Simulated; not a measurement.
Total energies of C6H9N, SMILES `N#CC1CCCC1`.

```xyz
16

N    -1.586   -2.374    0.940
C    -0.649   -1.734    0.754
C     0.523   -0.903    0.505
C     0.643   -0.552   -0.985
C    -0.369    0.580   -1.192
C    -0.552    1.246    0.190
C     0.364    0.481    1.151
H     1.398   -1.440    0.879
H     0.475   -1.409   -1.638
H     1.662   -0.196   -1.158
H    -0.026    1.284   -1.952
H    -1.320    0.174   -1.544
H    -1.590    1.163    0.515
H    -0.309    2.310    0.174
H    -0.020    0.432    2.170
H     1.355    0.940    1.191
```

The species carries charge 0 and has multiplicity 1. The geometry is a stationary point of PBE0-D4/def2-TZVP. Basis def2-TZVPP.

RPA on PBE orbitals: Hartree–Fock energy of these orbitals -286.93738 Eh, correlation -1.91703 Eh (frozen core).

```json
{"functional": "LDA (SPW92)", "energy without D4 (Eh)": "-286.26637", "D4 term (kJ/mol)": "–"}
{"functional": "PBE", "energy without D4 (Eh)": "-288.51723", "D4 term (kJ/mol)": "-36.8"}
{"functional": "revPBE", "energy without D4 (Eh)": "-288.81496", "D4 term (kJ/mol)": "-122.1"}
{"functional": "BLYP", "energy without D4 (Eh)": "-288.76398", "D4 term (kJ/mol)": "-81.5"}
{"functional": "PBE0", "energy without D4 (Eh)": "-288.55351", "D4 term (kJ/mol)": "-31.0"}
{"functional": "B3LYP", "energy without D4 (Eh)": "-288.90910", "D4 term (kJ/mol)": "-58.4"}
{"functional": "r2SCANh", "energy without D4 (Eh)": "-288.71566", "D4 term (kJ/mol)": "-10.1"}
{"functional": "r2SCAN0", "energy without D4 (Eh)": "-288.69931", "D4 term (kJ/mol)": "-11.0"}
{"functional": "HSE06 (plane-wave form)", "energy without D4 (Eh)": "-288.53651", "D4 term (kJ/mol)": "-28.6"}
{"functional": "BHLYP", "energy without D4 (Eh)": "-288.72282", "D4 term (kJ/mol)": "-40.6"}
{"functional": "CAM-B3LYP", "energy without D4 (Eh)": "-288.74359", "D4 term (kJ/mol)": "-31.0"}
{"functional": "ωB97X-V", "energy without D4 (Eh)": "-288.82683", "D4 term (kJ/mol)": "–"}
{"functional": "ωB97M-V", "energy without D4 (Eh)": "-288.77778", "D4 term (kJ/mol)": "–"}
{"functional": "B2PLYP", "energy without D4 (Eh)": "-288.64763", "D4 term (kJ/mol)": "–"}
```

**Question.** Give the same for r2SCAN, B97M-V, LC-ωPBE, PBE-QIDH. (An estimate is asked.)

**Answer.** The calculation gave: 
```csv
functional,energy without D4 (Eh),D4 term (kJ/mol)
r2SCAN,-288.72745,-9.7
B97M-V,-288.90531,–
LC-ωPBE,-288.71361,–
PBE-QIDH,-288.51534,–
```

B3LYP takes the VWN-RPA correlation (the form of Gaussian; ORCA's B3LYP/G). HSE06 is the plane-wave form, built on full-range PBE exchange. The double hybrids freeze the cores in their second-order part.

LC-ωPBE has ω = 0.4 bohr⁻¹.

Wall-clock times of runs on this molecule (16 atoms): LC-wPBE/def2-TZVPP single point, 11 s; wB97M-V/def2-TZVPP single point, 13 s; PBE0-D4/def2-TZVPP single point, 15 s; wB97X-V/def2-TZVPP single point, 17 s; PBE0-D4/def2-TZVP relaxation, 23 s; PBE0-D4/def2-TZVP vibrational analysis, 4.1 min. They ran on one NVIDIA H100 GPU, with 2 threads of AMD EPYC 7R13. The hosts and some GPUs were shared, and the program was a development build.
